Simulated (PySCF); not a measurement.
Compounds:
1. `BOBOC(C)C`, C3H10B2O2
2. `Oc1ccccc1F`, C6H5FO
3. SMILES FC(F)=C=S, C2F2S
4. Pentafluoropyridine (Fc1nc(F)c(F)c(F)c1F, C5F5N)
5. SMILES CP(C)C, C3H9P
6. 3-fluorophenol (Oc1cccc(F)c1, C6H5FO)

Method: coordinates at the PBE0-D3(BJ)/def2-SVP level, NMR shieldings at PBE0/pcSseg-1/GIAO, in PySCF 2.14.0 with density-fitted response routines (non-relativistic, one averaged value for each set of equivalent atoms, no solvent, one computed conformer).

Shifts are taken against calculated references (same method and geometry level): 1H (σref 31.27), 13C (σref 184.41) against TMS. Carbons bonded to boron are broad in practice. Shifts are as computed. Against solution values, carbons near 30 ppm lie about +2 ppm off and those near 130 ppm about +5 ppm. Of 1211 compounds with measured shifts, 218 miss one by over three times the rms of a fit or turn the order of signals round; such compounds aren't used in these exercises. OH and NH positions are gas-phase values without hydrogen bonding to other molecules.

Q: Which show a 13C signal above 185 ppm?

A: 3 (453.4, 262.0: cumulene carbon, fully substituted alkene carbon).

Q: Which show a 13C signal between 60 and 100 ppm?

A: 1 (65.7: sp3 CH bonded to O).

Q: Which give exactly 1 13C signal?

A: 5 (δ 18.6).

Time and hardware: 6 timed runs behind this (PBE0/pcSseg-1 NMR shielding; inputs of 5 to 17 atoms) took 4.4 to 38 s of wall time each (median 18 s), on 1 to 2 threads of various AMD EPYC, Arm Neoverse and Intel Xeon processors (where recorded). Some hosts were shared with other jobs, which can slow a run.
